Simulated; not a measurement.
Reactions of `CN=[CH][GeH3]`.

Program: an electronic-structure code. Geometries: PBE0-D4/def2-TZVP. ΔE: electronic, gas phase. CCSD(T)/CBS adds triple-zeta CCSD(T) − MP2 to the extrapolated MP2 energy (def2 sets, frozen cores). This one scheme is used for every species. Double bonds are as drawn, so ΔE can hold a change between cis and trans. DFT in def2-TZVPP. For Br, Ge, Se outer-core shells are correlated without core-valence functions, which leaves a few kJ/mol of doubt a bond. Scalar relativity is left out up to krypton. One conformer a species, not always the lowest.

```
                                                        reaction  B2PLYP (kcal/mol)  CCSD/CBS(def2) (kcal/mol)  HF/CBS(def2) (kcal/mol)  CCSD(T)/CBS(def2) (kcal/mol)
          `C/N=[CH]\[GeH3]` + `CC#CO` → `CC#C[O][GeH3]` + `C=NC`              -16.1                      -14.6                    -20.5                         -14.1
                     `C/N=[CH]\[GeH3]` + HCl → `C/N=C/Cl` + GeH₄                2.2                        4.8                      1.2                           4.8
             `C/N=[CH]\[GeH3]` + CH₃NH₂ → `C[NH][GeH3]` + `C=NC`               -5.8                       -5.6                     -8.8                          -5.2
   `C/N=[CH]\[GeH3]` + `[SH][GeH3]` → `[GeH3][S][GeH3]` + `C=NC`              -17.8                      -18.1                    -20.4                         -17.9
           `C/N=[CH]\[GeH3]` + `C[SeH]` → `C[Se][GeH3]` + `C=NC`              -19.6                      -19.6                    -22.1                         -19.2
        `C/N=[CH]\[GeH3]` + `C=CBr` → `C=[C]([GeH3])Br` + `C=NC`               -3.9                       -4.3                     -4.9                          -4.3
`C/N=[CH]\[GeH3]` + `O[SiH](O)F` → `O[SiH](F)[O][GeH3]` + `C=NC`              -16.2                      -15.6                    -22.4                         -14.8
```

Largest T1 diagnostic: 0.012, for `C/N=[CH]\[GeH3]`.

Wall times of runs on species here (2 to 11 atoms): PBE0-D4/def2-TZVPP single point (17 runs), 0.2 to 4 s each on 2 to 4 threads; PBE0-D4/def2-TZVP relaxation (17 runs), 0.65 to 68 s each on 2 to 4 threads; CCSD(T)/def2-TZVPP single point (17 runs), 0.25 s to 4.4 min each on 2 to 4 threads, plus one NVIDIA H100 GPU for one of the runs; PBE0-D4/def2-TZVP vibrational analysis (14 runs), 1.5 s to 2.8 min each on 2 to 4 threads. They ran on various AMD EPYC, Arm Neoverse and Intel Xeon processors (where recorded). Some hosts and some GPUs were shared, and the program was a development build.
